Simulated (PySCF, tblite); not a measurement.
Isomers of C7H10NOP, one GFN2-xTB conformer each. Single-point energies are computed at PBE0/pcSseg-1 (PySCF, gas phase, no added dispersion term), electronic only.

Question: Rank them by PBE0/pcSseg-1 energy, lowest first (kcal/mol).
A. `[CH:1]#[C:2][P@:3](=[NH:4])([C:5]([CH3:6])=[O:7])[CH:8]1[CH2:9][CH2:10]1` with C2–P3–C5–C6 -161°, C2–P3–C8–C9 -156°
B. `[CH3:1][CH2:2][n:3]1[cH:4][p:5][c:6]([C:7]([CH3:8])=[O:9])[cH:10]1` with C1–C2–N3–C4 88°, P5–C6–C7–C8 3°
C. `[CH3:1][CH2:2][P@H:3](=[O:4])[c:5]1[cH:6][cH:7][n:8][cH:9][cH:10]1` with C1–C2–P3–O4 57°, C2–P3–C5–C6 115°
D. `[CH2:1]=[CH:2][c:3]1[o:4][c:5]([N:6]([CH3:7])[CH3:8])[cH:9][p:10]1` with C1–C2–C3–O4 -1°
E. `[CH2:1]=[CH:2][P@@:3]([CH3:4])(=[O:5])[n:6]1[cH:7][cH:8][cH:9][cH:10]1` with C1–C2–P3–C4 -129°, C2–P3–N6–C7 -121°
F. `[CH3:1][C@@H:2]1[CH2:3][P@:4]1(=[NH:5])[c:6]1[cH:7][cH:8][cH:9][o:10]1` with C3–P4–C6–C7 159°
G. `[CH3:1][C:2]1=[CH:3][CH2:4][P@:5](=[O:6])([CH2:7][C:8]#[N:9])[CH2:10]1` with C4–P5–C7–C8 -55°, C2–C3–C4–P5 16°, C3–C4–P5–O6 -148°, C4–P5–C10–C2 22°, C1–C2–C10–P5 162°

Answer: C (0.0), B (2.5), E (5.6), G (6.2), D (35.8), F (58.8), A (89.8).

As drawn, the lowest has an aromatic ring and a P=O bond, which the highest lacks; the highest has a three-membered ring, a C=O bond and a C≡C bond, which the lowest lacks. Neighbours under 2.5 kcal/mol apart (CC[P@H](=O)c1ccncc1 and CCn1cpc(C(C)=O)c1; C=C[P@@](C)(=O)n1cccc1 and CC1=CC[P@](=O)(CC#N)C1) can change places with a better method, another conformer or zero-point energy. GFN2-xTB itself gives, in the same order: 0.0, 23.4, 3.6, 18.3, 43.0, 63.6, 99.5. Both levels put the same isomer lowest; measured from each level's own lowest isomer, the values differ by up to 20.9 kcal/mol (CCn1cpc(C(C)=O)c1: 23.4 against 2.5).

Question: Which frontier levels, dipoles and rotational constants go with these structures?

Answer: 
| SMILES | HOMO (eV, PBE0/pcSseg-1) | LUMO (eV) | dipole (D) | A, B, C (MHz) |
| --- | --- | --- | --- | --- |
| CC[P@H](=O)c1ccncc1 | -7.63 | -1.51 | 3.41 | 2189, 747.4, 697.8 |
| CCn1cpc(C(C)=O)c1 | -6.72 | -1.16 | 4.71 | 2184, 736.0, 581.2 |
| C=C[P@@](C)(=O)n1cccc1 | -6.41 | -0.84 | 3.49 | 2033, 831.6, 813.1 |
| CC1=CC[P@](=O)(CC#N)C1 | -7.31 | 0.04 | 1.19 | 1520, 1137, 847.6 |
| C=Cc1oc(N(C)C)cp1 | -5.35 | -1.28 | 3.46 | 1889, 859.2, 596.4 |
| C[C@@H]1C[P@]1(=N)c1ccco1 | -6.01 | -0.52 | 2.54 | 1907, 971.4, 726.3 |
| C#C[P@](=N)(C(C)=O)C1CC1 | -6.49 | -1.41 | 2.45 | 1411, 1090, 760.3 |

Question: What happens when harmonic zero-point energies from GFN2-xTB frequencies are added?

Answer: 
| SMILES | ZPE (kcal/mol) | electronic (kcal/mol) | with ZPE (kcal/mol) |
| --- | --- | --- | --- |
| CC[P@H](=O)c1ccncc1 | 96.9 | 0.0 | 0.0 |
| CCn1cpc(C(C)=O)c1 | 98.6 | 2.5 | 4.1 |
| C=C[P@@](C)(=O)n1cccc1 | 96.5 | 5.6 | 5.2 |
| CC1=CC[P@](=O)(CC#N)C1 | 96.4 | 6.2 | 5.6 |
| C=Cc1oc(N(C)C)cp1 | 97.7 | 35.8 | 36.6 |
| C[C@@H]1C[P@]1(=N)c1ccco1 | 96.8 | 58.8 | 58.6 |
| C#C[P@](=N)(C(C)=O)C1CC1 | 94.2 | 89.8 | 87.0 |

The zero-point energies span 4.4 kcal/mol. The order is unchanged.

Wall-clock times with 20 atoms in the input, where recorded: PBE0/pcSseg-1 NMR shielding in PySCF (7 runs), 40 s to 2.3 min each. They ran on one thread of Arm Neoverse N1 or Arm Neoverse V2 (where recorded). The times give a sense of scale. Some hosts were shared with other jobs, which can slow a run.
